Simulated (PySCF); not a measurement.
Species: C₃H₁₂NSi₂ (doublet state).
Geometry (GFN2-xTB, Å), atoms numbered from 1 in this order:
```xyz
18
C3H12NSi2 angstrom
C      0.0737   -0.6569   -1.4351
N     -0.1760   -0.3641   -0.1212
C     -1.4648   -0.7851    0.3732
C     -2.5752    0.1799   -0.0338
Si     0.8020    0.7650    0.7761
Si     3.0034    0.3958    0.2040
H     -0.4770   -1.4522   -1.9003
H      1.0008   -0.3291   -1.8607
H     -1.6863   -1.7827   -0.0218
H     -1.4146   -0.8482    1.4622
H     -3.5395   -0.1855    0.3104
H     -2.5981    0.2758   -1.1168
H     -2.3936    1.1611    0.3978
H      0.3879    2.1675    0.5313
H      0.3986    0.5000    2.1657
H      3.8803    0.9278    1.2517
H      3.4190    1.0568   -1.0388
H      3.3505   -1.0196    0.0446
```

The hyperfine couplings belong to this conformer and change with its torsions.

The species is `[CH2]N(CC)[SiH2][SiH3]` [radical].

Computed, not measured: PySCF 2.14.0, UKS B3LYP, pcH-1 on C H N Si, non-relativistic, mean-field spin-orbit, GIAO. Geometry: GFN2-xTB, one conformer, isolated molecule. A GFN2-xTB geometry isn't a minimum of the functional, and hyperfine couplings can be far from their values at a DFT geometry. The frame is twisted about the C1–N2 bond at this geometry (dihedral H8–C1–N2–Si5 = 12°); couplings at other torsion angles weren't computed. Stability of the SCF solution: not tested.

(1) Where do the isotropic ENDOR lines of N2, H8, H7, H14/H15, H9/H10 and H16/H17/H18 fall at 1213.9 mT, to first order?

(2) Which pairs are centred on the nuclear Larmor frequency, and which on half the coupling?

Results:

(1) ν± = |νn ± a/2|, one line for each electron-spin manifold; νn = |g_N| × 7.62259 MHz/T × B.

```tsv
nuclei	isotope	g_N	νn (MHz)	a_iso (MHz)	lower line (MHz)	upper line (MHz)
N2	14N	0.4038	3.74	6.42	0.52	6.95
H8	1H	5.5857	51.68	-48.24	27.57	75.80
H7	1H	5.5857	51.68	-40.55	31.41	71.96
H14/H15	1H	5.5857	51.68	12.88	45.25	58.12
H9/H10	1H	5.5857	51.68	6.46	48.45	54.92
H16/H17/H18	1H	5.5857	51.68	0.51	51.43	51.94
```

(2) Centred on νn, since |a| < 2νn: N2, H8, H7, H14/H15, H9/H10 and H16/H17/H18. No pair has |a| > 2νn.

Means are taken over nuclei equivalent by connectivity, which assumes that they swap fast. H7 and H8 aren't averaged: C1 is flat or nearly so (angle sum 357°), and its turn about the short C1–N2 bond (1.37 Å) is taken as slow. The 1H value of +12.9 MHz is a mean of couplings from 3.5 to 22.2 MHz in this one geometry, not an average over conformers. The 1H value of +6.5 MHz is a mean of couplings from 3.2 to 9.7 MHz in this one geometry, not an average over conformers.

The largest Mulliken spin populations are on C1 (+0.85) and N2 (+0.16). The angles at C1 add up to 356.9°, so it is nearly planar; its axial dipolar tensor and the negative couplings of its protons fit spin in a p orbital normal to that plane.

On an Arm Neoverse V1 with one thread, no GPU, shared host, this took 90 s (grids of density and orbitals included) and 0.97 GiB of memory at its peak.
